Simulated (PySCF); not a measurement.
A mixed set of molecules.

All values: CAM-B3LYP/def2-SVPD (PySCF) at PBE0-D3(BJ)/def2-SVP geometries, gas phase, one conformer each. Core orbitals are frozen in the response; Δα² is half the sum of the squared differences of the principal polarisabilities. Atoms past krypton carry effective core potentials. The calculation is non-relativistic apart from the core potentials, for germanium too.

Question: Rank by polarisability anisotropy Δα, highest first.
A. `[I][Cu]<-[n]1ccccc1` (Cu(py)I)
B. `[BH2:1][CH:2]1[C:3]([Cl:4])=[C:5]1[Cl:6]` with H–B1–C2–C3 151° and -28°
C. `[CH2:1]=[CH:2][AlH2-:3][NH3+:4]` with C1–C2–Al3–N4 -98°
D. `[CH3:1][SiH2:2][n:3]1[cH:4][cH:5][cH:6][c:7]1[F:8]` with C1–Si2–N3–C4 118°
E. `[CH3:1][CH2:2][GeH2:3][CH2:4][SiH3:5]` with C1–C2–Ge3–C4 -56°, C2–Ge3–C4–Si5 -58°
F. `[PH2:1][c:2]1[cH:3][cH:4][cH:5][cH:6][cH:7]1` with H–P1–C2–C3 139° and 45°

Answer: A (11.58 Å³), F (8.40 Å³), D (5.16 Å³), B (4.58 Å³), C (2.89 Å³), E (2.55 Å³).

Question: Rank by HOMO energy, highest first.
A. `Fc1cc[nH]n1`
B. `[I][Cu]<-[n]1ccccc1`
C. `[PH3]->[Pd+]1234([I])<-[cH]5[cH]->1[cH]->2[cH-]->3[cH]->45`
D. `C[CH2][GeH2][CH2][SiH3]`
E. `C=[CH][AlH2-][NH3+]`
F. `C[SiH2]n1cccc1F`

Answer: C (-6.93 eV), B (-7.13 eV), F (-7.40 eV), E (-8.55 eV), A (-8.86 eV), D (-9.46 eV).

Question: Rank by mean static polarisability, highest first.
A. `C=CS(=O)(=O)C(F)(F)F`
B. `[I][Cu]<-[n]1ccccc1`
C. `C[CH2][GeH2][CH2][SiH3]`
D. `[PH3]->[Pd+]1234([I])<-[cH]5[cH]->1[cH]->2[cH-]->3[cH]->45`
E. `[CH3][Sn]([SiH3])([SiH3])[SiH3]`
F. `BC1C(Cl)=C1Cl`

Answer: D (23.37 Å³), E (22.87 Å³), B (18.66 Å³), C (14.25 Å³), F (11.50 Å³), A (9.79 Å³).

All values together:

```tsv
SMILES	formula	μ (D)	HOMO (eV)	LUMO (eV)	α (Å³)	Δα (Å³)	electrons	α per electron (Å³)	ΔSCF removal energy (eV)
[CH3][Sn]([SiH3])([SiH3])[SiH3]	CH12Si3Sn	0.74	-8.60	0.49	22.87	3.06	110	0.208	–
C[CH2][GeH2][CH2][SiH3]	C3H12GeSi	0.69	-9.46	1.02	14.25	2.55	76	0.188	10.15
[PH3]->[Pd+]1234([I])<-[cH]5[cH]->1[cH]->2[cH-]->3[cH]->45	C5H8IPPd	4.96	-6.93	-1.52	23.37	10.74	152	0.154	7.42
Pc1ccccc1	C6H7P	0.96	-7.89	0.51	14.14	8.40	58	0.244	–
C[SiH2]n1cccc1F	C5H8FNSi	1.81	-7.40	1.09	13.26	5.16	68	0.195	–
C=CS(=O)(=O)C(F)(F)F	C3H3F3O2S	4.46	-10.61	-0.94	9.79	2.99	80	0.122	11.46
Fc1cc[nH]n1	C3H3FN2	3.86	-8.86	1.22	6.92	3.45	44	0.157	–
[I][Cu]<-[n]1ccccc1	C5H5CuIN	10.98	-7.13	-1.26	18.66	11.58	124	0.150	8.02
BC1C(Cl)=C1Cl	C3H3BCl2	0.52	-8.48	-0.79	11.50	4.58	60	0.192	9.26
C=[CH][AlH2-][NH3+]	C2H8AlN	5.24	-8.55	0.20	9.96	2.89	40	0.249	9.37
```

Conformers: `[CH3:1][CH2:2][GeH2:3][CH2:4][SiH3:5]` with C1–C2–Ge3–C4 -56°, C2–Ge3–C4–Si5 -58°; `[PH3]->[Pd+]1234([I])<-[cH]5[cH]->1[cH]->2[cH-]->3[cH]->45` (singlet state); `[PH2:1][c:2]1[cH:3][cH:4][cH:5][cH:6][cH:7]1` with H–P1–C2–C3 139° and 45°; `[CH3:1][SiH2:2][n:3]1[cH:4][cH:5][cH:6][c:7]1[F:8]` with C1–Si2–N3–C4 118°; `[CH2:1]=[CH:2][S:3](=[O:4])(=[O:5])[C:6]([F:7])([F:8])[F:9]` with C1–C2–S3–O4 143°; `[I][Cu]<-[n]1ccccc1` (singlet state); `[BH2:1][CH:2]1[C:3]([Cl:4])=[C:5]1[Cl:6]` with H–B1–C2–C3 151° and -28°; `[CH2:1]=[CH:2][AlH2-:3][NH3+:4]` with C1–C2–Al3–N4 -98°.

A dash marks a removal energy that wasn't run or isn't settled.

Question: By how much does the ΔSCF value exceed −ε(HOMO) over the species that have both?

Answer: By 0.50 to 0.88 eV, 0.75 eV on average, over 6 species.

Cost: 10 timed runs behind this (TDDFT CAM-B3LYP/def2-SVPD; inputs of 9 to 17 atoms) took 35 s to 18 min of wall time each (median 2.3 min), on one thread of various AMD EPYC, Arm Neoverse and Intel Xeon processors (where recorded). Some hosts were shared with other jobs.
